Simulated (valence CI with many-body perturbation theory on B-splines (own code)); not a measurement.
Ac⁷⁴⁺: electric-dipole lines

Level of theory: relativistic CI+MBPT: five valence electrons over a frozen Dirac-Fock core [Ne], radial functions for each j: 11 s, 11 p, 10 d, 8 f, 5 g, 2 h, with the one-electron correlation potential Σ1, the two-electron term Σ2, the three-electron term Σ3, Breit, model QED; selected CI, second order for the rest, scaled by the run's own slope (own B-spline code, finite nucleus).

The last digits are not significant, and no measured levels were compared; by estimate large intervals hold to a few tenths of a per cent, small ones and those within an open d or f shell to about a per cent. Among the levels kept, up to 3300 cm⁻¹ of a level comes from second order outside the variational space, and about a tenth of that is noise between levels of different J, which matters for small intervals.

Lines 1 to 50 of 586 in falling wavelength, among levels below 21486 × 10³ cm⁻¹, chosen from the strongest by gf and those to the six lowest levels. Wavelengths and rates use the calculated energies. Electric multipoles are in the length gauge, E1 and E2 with the static RPA response of the core. Weak lines are less certain than strong ones. Lines between different terms over intervals too small for the method are left out, as are lines whose strength nearly cancels. The highest levels of a list are the least certain.

Levels are named by their leading jj configuration (3d3/2^4 stands for four electrons in 3d with j = 3/2), which in mixed levels can hold well under half, so a name can repeat and another be missing. Letters in brackets count levels of one name in rising energy.

```csv
λ vac (nm),Upper,Lower,A (s⁻¹),log gf,Branch %
7.047,(3s 3p1/2 3p3/2 3d3/2^2) J=9/2,(3s^2 3p3/2 3d3/2^2) J=7/2,1.08e+10,-1.09,0.4
6.327,(3s 3p1/2^2 3d3/2 3d5/2) J=9/2,(3s^2 3p1/2 3d3/2 3d5/2) J=7/2 [b],2.06e+10,-0.91,2.5
6.284,(3s 3p1/2^2 3p3/2 3d3/2) J=7/2,(3s^2 3p1/2 3p3/2 3d3/2) J=5/2 [b],1.45e+10,-1.16,13.7
6.004,(3s 3p1/2 3p3/2^2 3d3/2) J=9/2,(3s^2 3p3/2^2 3d3/2) J=7/2,2.10e+10,-0.95,0.6
5.831,(3p1/2^2 3p3/2^2 3d3/2) J=7/2,(3s 3p1/2 3p3/2^2 3d3/2) J=5/2 [e],1.67e+10,-1.17,0.2
5.769,(3s 3p1/2 3p3/2 3d3/2^2) J=7/2 [b],(3s^2 3p3/2 3d3/2^2) J=7/2,2.36e+10,-1.03,0.1
5.608,(3s 3p1/2^2 3p3/2 3d5/2) J=9/2,(3s^2 3p1/2 3p3/2 3d5/2) J=9/2,1.98e+10,-1.03,30.0
5.548,(3s 3p1/2^2 3p3/2^2) J=5/2,(3s^2 3p1/2 3p3/2^2) J=5/2,1.76e+10,-1.31,1.1
5.520,(3s 3p1/2^2 3p3/2 3d5/2) J=7/2 [a],(3s^2 3p1/2 3p3/2 3d5/2) J=5/2 [b],1.95e+10,-1.15,1.9
5.463,(3s 3p1/2 3p3/2^2 3d5/2) J=11/2,(3s^2 3p3/2^2 3d5/2) J=9/2,3.58e+10,-0.72,1.8
5.377,(3s 3p1/2 3p3/2^2 3d5/2) J=9/2 [b],(3s^2 3p3/2^2 3d5/2) J=7/2,3.51e+10,-0.82,1.4
5.353,(3s 3p1/2^2 3d5/2^2) J=9/2,(3s^2 3p1/2 3d5/2^2) J=9/2,3.08e+10,-0.88,2.3
5.342,(3s 3p1/2 3p3/2^2 3d5/2) J=7/2 [e],(3s^2 3p3/2^2 3d5/2) J=5/2 [b],3.83e+10,-0.88,0.5
5.269,(3s 3p1/2 3p3/2^3) J=5/2,(3s^2 3p3/2^3) J=3/2,3.17e+10,-1.10,0.6
5.267,(3s 3p1/2^2 3d5/2^2) J=9/2,(3s^2 3p1/2 3d5/2^2) J=7/2,5.97e+10,-0.60,4.5
5.237,(3s 3p1/2^2 3p3/2 3d5/2) J=9/2,(3s^2 3p1/2 3p3/2 3d5/2) J=7/2 [a],4.49e+10,-0.73,67.8
5.233,(3s 3p1/2^2 3p3/2 3d3/2) J=7/2,(3s^2 3p1/2 3p3/2 3d3/2) J=7/2,2.79e+10,-1.04,26.2
5.221,(3s 3p1/2^2 3p3/2 3d5/2) J=5/2 [a],(3s^2 3p1/2 3p3/2 3d5/2) J=5/2 [a],2.87e+10,-1.15,1.8
5.219,(3s 3p1/2^2 3p3/2^2) J=5/2,(3s^2 3p1/2 3p3/2^2) J=3/2,2.91e+10,-1.15,1.8
5.218,(3s 3p1/2^2 3p3/2 3d3/2) J=5/2 [a],(3s^2 3p1/2 3p3/2 3d3/2) J=5/2 [a],2.72e+10,-1.18,28.4
5.215,(3s 3p1/2^2 3d3/2^2) J=5/2,(3s^2 3p1/2 3d3/2^2) J=5/2,2.94e+10,-1.14,21.5
5.212,(3s 3p1/2^2 3d5/2^2) J=5/2,(3s^2 3p1/2 3d5/2^2) J=5/2,4.17e+10,-0.99,2.7
5.197,(3p1/2^2 3p3/2^2 3d3/2) J=7/2,(3s 3p1/2 3p3/2^2 3d3/2) J=7/2 [c],2.88e+10,-1.03,0.4
5.166,(3s 3p1/2^2 3d5/2^2) J=5/2,(3s^2 3p1/2 3d5/2^2) J=3/2,5.06e+10,-0.92,3.3
5.158,(3s 3p1/2^2 3d3/2 3d5/2) J=7/2 [a],(3s^2 3p1/2 3d3/2 3d5/2) J=7/2 [a],3.81e+10,-0.92,5.3
5.128,(3s 3p1/2^2 3p3/2 3d5/2) J=5/2 [a],(3s^2 3p1/2 3p3/2 3d5/2) J=3/2 [a],4.09e+10,-1.01,2.6
5.110,(3s 3p1/2^2 3p3/2^2) J=1/2,(3s^2 3p1/2 3p3/2^2) J=1/2,5.65e+10,-1.35,2.0
5.097,(3s 3p1/2 3p3/2^2 3d3/2) J=5/2 [c],(3s^2 3p3/2^2 3d3/2) J=5/2,2.33e+10,-1.26,0.2
5.071,(3s 3p1/2^2 3d5/2^2) J=1/2,(3s^2 3p1/2 3d5/2^2) J=1/2,9.51e+10,-1.13,5.3
5.061,(3s 3p1/2^2 3d3/2 3d5/2) J=5/2 [a],(3s^2 3p1/2 3d3/2 3d5/2) J=7/2 [a],2.61e+10,-1.22,3.4
5.056,(3s 3p1/2^2 3p3/2 3d5/2) J=3/2 [b],(3s^2 3p1/2 3p3/2 3d5/2) J=1/2,3.62e+10,-1.26,0.9
5.055,(3p1/2^2 3p3/2^2 3d3/2) J=5/2,(3s 3p1/2 3p3/2^2 3d3/2) J=5/2 [c],2.45e+10,-1.25,0.2
5.040,(3s 3p1/2^2 3d3/2 3d5/2) J=9/2,(3s^2 3p1/2 3d3/2 3d5/2) J=9/2,3.80e+10,-0.84,4.5
5.007,(3s 3p1/2 3p3/2^2 3d3/2) J=7/2 [c],(3s^2 3p3/2^2 3d3/2) J=7/2,4.04e+10,-0.92,0.2
5.001,(3s 3p1/2 3p3/2^2 3d5/2) J=7/2 [d],(3s^2 3p3/2^2 3d5/2) J=5/2 [a],3.39e+10,-0.99,0.2
4.978,(3s 3p1/2^2 3d3/2 3d5/2) J=7/2 [a],(3s 3p1/2^2 3p3/2 3d5/2) J=5/2 [b],2.53e+10,-1.12,3.5
4.975,(3s 3p1/2^2 3p3/2 3d5/2) J=3/2 [b],(3s^2 3p1/2 3p3/2 3d5/2) J=3/2 [b],4.70e+10,-1.16,1.2
4.937,(3s 3p1/2^2 3p3/2 3d5/2) J=3/2 [a],(3s^2 3p1/2 3p3/2 3d5/2) J=5/2 [a],5.07e+10,-1.13,3.3
4.896,(3s 3p1/2^2 3d5/2^2) J=3/2,(3s^2 3p1/2 3d5/2^2) J=5/2,7.58e+10,-0.96,4.8
4.856,(3s 3p1/2 3p3/2^2 3d5/2) J=5/2 [e],(3s^2 3p3/2^2 3d5/2) J=5/2 [a],2.59e+10,-1.26,0.3
4.845,(3s 3p1/2^2 3p3/2^2) J=3/2,(3s^2 3p1/2 3p3/2^2) J=5/2,4.45e+10,-1.20,1.5
4.836,(3s 3p1/2^2 3p3/2 3d5/2) J=5/2 [b],(3s^2 3p1/2 3p3/2 3d5/2) J=7/2 [b],5.02e+10,-0.98,1.9
4.832,(3s 3p1/2^2 3d3/2 3d5/2) J=7/2 [b],(3s^2 3p1/2 3d3/2 3d5/2) J=9/2,6.88e+10,-0.72,8.2
4.826,(3s 3p1/2 3p3/2^2 3d5/2) J=5/2 [f],(3s^2 3p3/2^2 3d5/2) J=5/2 [b],3.69e+10,-1.11,0.3
4.825,(3s 3p1/2 3p3/2^2 3d5/2) J=3/2 [e],(3s^2 3p3/2^2 3d5/2) J=5/2 [b],4.65e+10,-1.19,0.4
4.818,(3s 3p1/2^2 3d5/2^2) J=7/2,(3s^2 3p1/2 3d5/2^2) J=9/2,7.33e+10,-0.69,5.2
4.815,(3s 3p1/2^2 3d3/2^2) J=3/2,(3s 3p1/2^2 3p3/2 3d3/2) J=5/2 [b],6.65e+10,-1.03,51.7
4.806,(3s 3p1/2 3p3/2^2 3d5/2) J=7/2 [b],(3s^2 3p3/2^2 3d5/2) J=7/2,3.16e+10,-1.06,0.8
4.798,(3s^2 3p1/2 3p3/2 3d3/2) J=1/2 [a],(3s^2 3p1/2 3p3/2^2) J=1/2,1.13e+10,-2.11,41.2
4.769,(3s^2 3p1/2 3p3/2 3d3/2) J=3/2 [a],(3s^2 3p1/2 3p3/2^2) J=1/2,4.94e+09,-2.17,0.3
```

(1) How does gf follow from A for the line at 4.975 nm?

Results:

(1) gf = 1.4992 × (2J+1)_upper × A / σ², with σ = 2010029 cm⁻¹ and 2J+1 = 4: gf = 0.0698.

Cost: the calculation behind this took 2.6 min of wall time on one thread of Intel Xeon Platinum 8488C (Sapphire Rapids). The host was shared with other jobs, which can slow a run.
